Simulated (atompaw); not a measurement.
# americium (Am) PAW (atompaw): all-electron and pseudo phase curves

* Element: americium (Am)
* Generator: atompaw 4.2.0.5
* Type: PAW
* Functional: PBE
* Relativity: scalar-relativistic
* Frozen core: [Xe] 4f14 5d10
* Valence charge: 17
* Reference configuration: 5f6.5 6s2 6p6 6d0.5 7s2 7p0
* Partial waves: 6s (bound): rc 2.00 bohr; 7s (bound): rc 1.80 bohr; 6p (bound): rc 2.85 bohr; 7p (bound, empty): rc 3.00 bohr; 6d (bound): rc 3.00 bohr; 6d channel at 0.65 Ry: rc 3.00 bohr; 5f (bound): rc 3.00 bohr; 5f channel at 3.3 Ry: rc 1.70 bohr
* Local potential: troulliermartins scheme with l = 4 at 0 Ry, radius 2.80 bohr
* Core correction: smooth core density matched at 3.00 bohr
* Augmentation charge: sinc compensation charge, radius 2.95 bohr; PAW radius 3.00 bohr; waves and projectors: custom polynom vanderbiltortho

The phase is arctan(r·u′/u) with u = r·R(r), unwrapped; energies in Ry, scanned from -6 to 5 Ry. A pole is an energy at which the radial function vanishes at the test radius. The pseudo phase is shifted by a multiple of π to meet the all-electron one at the reference energy, and phase errors are pseudo minus all-electron; the curves can meet again beyond the range given. Levels narrower than the energy grid can be missing from the lists of poles.

| channel | radius (bohr) | reference energy (Ry) | poles, all-electron | poles, pseudo | unbroken range about the reference energy with phases within 0.05 rad | phase error 1 Ry above the reference energy (rad) |
| --- | --- | --- | --- | --- | --- | --- |
| s | 3.01 | -0.31 | -3.81, 2.23 | -3.81, 2.21 | below 4.2 | -0.000 |
| p | 3.01 | -0.08 | -1.58, 4.06 | -1.58, 3.65 | below 4.2 | -0.012 |
| d | 3.01 | -0.12 | 0.86 | 0.86 | the whole range | +0.000 |
| f | 3.01 | -0.31 | -0.23, 3.87 | -0.23, 3.88 | below 1.0 | +0.027 |

Phases in the d channel:

| E (Ry) | all-electron | pseudo |
| --- | --- | --- |
| -6.00 | 1.432 | 1.432 |
| -5.52 | 1.426 | 1.426 |
| -5.04 | 1.419 | 1.419 |
| -4.56 | 1.410 | 1.410 |
| -4.08 | 1.400 | 1.400 |
| -3.60 | 1.388 | 1.388 |
| -3.12 | 1.372 | 1.372 |
| -2.64 | 1.352 | 1.352 |
| -2.16 | 1.324 | 1.324 |
| -1.68 | 1.280 | 1.280 |
| -1.20 | 1.202 | 1.202 |
| -0.72 | 1.007 | 1.007 |
| -0.24 | 0.032 | 0.032 |
| 0.24 | -1.274 | -1.274 |
| 0.72 | -1.533 | -1.533 |
| 1.20 | -1.643 | -1.643 |
| 1.68 | -1.727 | -1.727 |
| 2.16 | -1.825 | -1.825 |
| 2.64 | -1.995 | -1.996 |
| 3.12 | -2.473 | -2.483 |
| 3.60 | -3.731 | -3.753 |
| 4.08 | -4.308 | -4.319 |
| 4.56 | -4.491 | -4.499 |

Timing: the atompaw run behind this took 12 s on one thread (processor not recorded). The command was `atompaw < Am.input > Am.log`.
